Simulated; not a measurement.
All-electron atom: neutral livermorium in [Rn] 5f14 6d10 7s1 7p4 7d1 (a chosen configuration; the ground configuration is not known). Method: Dirac Kohn-Sham, BP86, spin-unpolarised, spherical densities, point nucleus; open shells fill j = l - 1/2 first; computed with a radial shooting solver on a logarithmic mesh with Libxc functionals.

Unscreened Slater integrals over Kohn-Sham orbitals (cm^-1). Large and small components are both included. Empty in this configuration: 7d5/2.

\begin{tabular}{lr}
integral & value \\ \hline
F0(7d3/2,7d3/2) & 26330 \\
F2(7d3/2,7d3/2) & 12851 \\
F0(7d3/2,7p3/2) & 34375 \\
F2(7d3/2,7p3/2) & 11402 \\
G1(7d3/2,7p3/2) & 9979.1 \\
G3(7d3/2,7p3/2) & 6061.0 \\
F0(7d3/2,7p1/2) & 35252 \\
G1(7d3/2,7p1/2) & 3781.3 \\
F0(7d3/2,7s1/2) & 35511 \\
G2(7d3/2,7s1/2) & 1420.8 \\
F0(7d3/2,7d5/2) & 25235 \\
F2(7d3/2,7d5/2) & 12335 \\
G2(7d3/2,7d5/2) & 12294 \\
G4(7d3/2,7d5/2) & 7814.3 \\
F0(7p3/2,7p3/2) & 64273 \\
F2(7p3/2,7p3/2) & 34862 \\
F0(7p3/2,7p1/2) & 72676 \\
G2(7p3/2,7p1/2) & 31251 \\
F0(7p3/2,7s1/2) & 75732 \\
G1(7p3/2,7s1/2) & 30096 \\
F0(7p3/2,7d5/2) & 31780 \\
F2(7p3/2,7d5/2) & 9487.0 \\
G1(7p3/2,7d5/2) & 7301.8 \\
G3(7p3/2,7d5/2) & 4474.3 \\
F0(7p1/2,7p1/2) & 87646 \\
F0(7p1/2,7s1/2) & 94116 \\
G1(7p1/2,7s1/2) & 63205 \\
F0(7p1/2,7d5/2) & 32410 \\
G3(7p1/2,7d5/2) & 1618.6 \\
F0(7s1/2,7s1/2) & 102720 \\
F0(7s1/2,7d5/2) & 32600 \\
G2(7s1/2,7d5/2) & 834.86 \\
F0(7d5/2,7d5/2) & 24289 \\
F2(7d5/2,7d5/2) & 12001 \\
F4(7d5/2,7d5/2) & 7644.6 \\
\end{tabular}

Run time: the run behind this took 0.27 s on one thread (processor not recorded).
